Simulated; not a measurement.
Reactions of C2H5FSeSi, SMILES `FC1([SeH])C[SiH2]1`.

Isolated molecules relaxed with PBE0-D4/def2-TZVP; ΔE leaves out vibrations. CCSD(T)/CBS adds triple-zeta CCSD(T) − MP2 to the extrapolated MP2 energy (def2 sets, frozen cores). This one scheme is used for every species, atoms too. No spin–orbit coupling; open shells (•) take unrestricted orbitals. Spin–orbit coupling would lower the free atoms: a little for C, F, Si; clearly for Se. For Br, Se outer-core shells are correlated without core-valence functions, so the limit isn't a true one: a few kJ/mol of doubt a bond, and 10 to 20 or more in all where bonds break to atoms. Scalar relativity is left out up to krypton. One conformer a species, not always the lowest.

Order these by ΔE at CCSD(T)/CBS, lowest first. (An estimate is asked.)
A. `FC1([SeH])C[SiH2]1` → `F[SiH]1CC[Se]1`
B. `FC1([SeH])C[SiH2]1` + `N=C=CF` → `N=C=C(F)[SeH]` + `FC1C[SiH2]1`
C. `FC1([SeH])C[SiH2]1` + H₂Se → `[SeH][SeH]` + `FC1C[SiH2]1`
D. `FC1([SeH])C[SiH2]1` + `OPO` → `OP(O)[SeH]` + `FC1C[SiH2]1`
E. `FC1([SeH])C[SiH2]1` + `N=C(O)[SiH3]` → `N=C(O)[SiH2][SeH]` + `FC1C[SiH2]1`
F. `FC1([SeH])C[SiH2]1` → 2 C• + F• + 5 H• + Se• + Si•
G. `FC1([SeH])C[SiH2]1` → `CC1(F)[SiH2][Se]1`
H. `FC1([SeH])C[SiH2]1` + HBr → `FC1(Br)C[SiH2]1` + H₂Se

A (-403.2 kJ/mol), G (-140.9 kJ/mol), E (-77.8 kJ/mol), D (-57.1 kJ/mol), C (-27.7 kJ/mol), B (+9.4 kJ/mol), H (+19.2 kJ/mol), F (+3397.3 kJ/mol).

Largest T1 diagnostic: 0.014, for `N=C(O)[SiH3]`.

Wall-clock times of runs on species here (2 to 10 atoms): PBE0-D4/def2-TZVP relaxation (14 runs), 2.5 to 93 s each; PBE0-D4/def2-TZVP vibrational analysis (9 runs), 3.5 s to 3.4 min each. They ran on 2 to 4 threads of various AMD EPYC, Arm Neoverse and Intel Xeon processors (where recorded). Some hosts were shared, so the times are rough. The program was a development build.
